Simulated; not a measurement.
Results of a calculation; reference values are marked as such.
Polarisability of the radon ion Rn+, [Hg] 6p5, at imaginary frequency. Level of theory: scalar-relativistic Kohn-Sham, LDA (Slater exchange, Perdew-Wang correlation), spin-polarised, spherical densities, finite nucleus; open shells are filled with parallel spins first (spin-orbit coupling, left out, can overturn this in heavy ions); Fermi nuclear charge, rms radius 5.6915 fm (a radial shooting solver on a logarithmic mesh with Libxc functionals). Response by self-consistent Sternheimer equations with the Hartree and adiabatic LDA kernel, the relativistic mass of each level held fixed and spin-orbit coupling left out.

w (hartree)  alpha1(iw) (bohr^3)
0.00266                    22.45
0.0143                     22.44
0.0360                     22.35
0.0697                     22.08
0.118                      21.41
0.186                      20.07
0.280                      17.79
0.413                      14.57
0.605                      10.83
0.892                      7.281
1.35                       4.473
2.12                       2.517
3.59                       1.233
6.94                      0.4594
17.5                      0.1069

Static values: alpha1 = 22.45 bohr^3 (3.327 angstrom^3; uncoupled 37.28). C6 = 229.6, triple-dipole C9 = 3652 atomic units. One-pole (London) frequency 4 C6 / (3 alpha1^2) = 0.607 hartree, against 0.583 for minus the highest occupied eigenvalue.

Timing: the calculation behind this took 3.7 s on one thread (processor not recorded).
